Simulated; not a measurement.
Values are calculated unless marked as measured or tabulated.
All-electron atom: Ac2+ in [Hg] 6p5 7s2 (not the ground configuration).

Level of theory: Dirac Kohn-Sham, PBEsol, spin-unpolarised, spherical densities, point nucleus; open shells fill j = l - 1/2 first (a radial shooting solver on a logarithmic mesh with Libxc functionals).

Energy parts (hartree):
| part | energy |
|---|---|
| total | -25778.3012 |
| kinetic | 31091.1041 |
| electron-nucleus | -66053.8722 |
| Hartree | 9627.8537 |
| exchange-correlation | -443.3868 |

Orbitals (lengths in bohr, moments of r in powers of bohr; <r^-3> diverges for s and p1/2; r(max) is where P^2 peaks):
orbital  occ.  eigenvalue (hartree)  <r^-3>    r(max)      <r^2>
1s1/2       2             -3927.584       -  0.008603  0.0002869
2s1/2       2             -724.8352       -   0.05101   0.004252
2p1/2       2             -698.0987       -   0.03672   0.002951
2p3/2       4             -578.6729   31320   0.04527   0.004121
3s1/2       2             -181.2106       -    0.1438    0.02750
3p1/2       2             -169.0994       -    0.1334    0.02480
3p3/2       4             -141.8304    7655    0.1505    0.03098
3d3/2       4             -122.4625    1357    0.1160    0.02335
3d5/2       6             -116.8382    1064    0.1206    0.02501
4s1/2       2             -45.51219       -    0.3209     0.1288
4p1/2       2             -40.12114       -    0.3172     0.1291
4p3/2       4             -33.13195    1979    0.3508     0.1576
4d3/2       4             -24.48985   326.3    0.3393     0.1588
4d5/2       6             -23.19475   249.2    0.3492     0.1681
4f5/2       6             -11.86621   59.83    0.2998     0.1666
4f7/2       8             -11.53998   56.22    0.3042     0.1714
5s1/2       2             -10.28987       -    0.6747     0.5709
5p1/2       2              -8.26116       -    0.6974     0.6279
5p3/2       4              -6.68852   443.1    0.7698     0.7694
5d3/2       4              -3.73724   58.45    0.8438      1.012
5d5/2       6              -3.50934   44.04    0.8684      1.076
6s1/2       2              -2.12876       -     1.456      2.784
6p1/2       2              -1.55084       -     1.595      3.480
6p3/2       3              -1.28338   74.08     1.777      4.352
6d3/2       0              -0.61364   6.273     2.339      8.410
6d5/2       0              -0.58938   4.700     2.420      8.953
7s1/2       2              -0.59338       -     3.315      14.03
7p1/2       0              -0.44982       -     3.805      18.65
7p3/2       0              -0.39990   14.47     4.170      22.23

The highest occupied level is 7s1/2 at -16.147 eV. The configuration is held as typed, so some empty levels lie below it. The density falls to 0.001 e/bohr^3 at r = 4.89 bohr. Summed over all electrons, <r^2> = 75.28 bohr^2, which gives a Langevin (diamagnetic) susceptibility term of -59.6 x 10^-6 cm^3/mol.

Time and hardware: the calculation behind this took 0.31 s of wall time on one thread (processor not recorded).
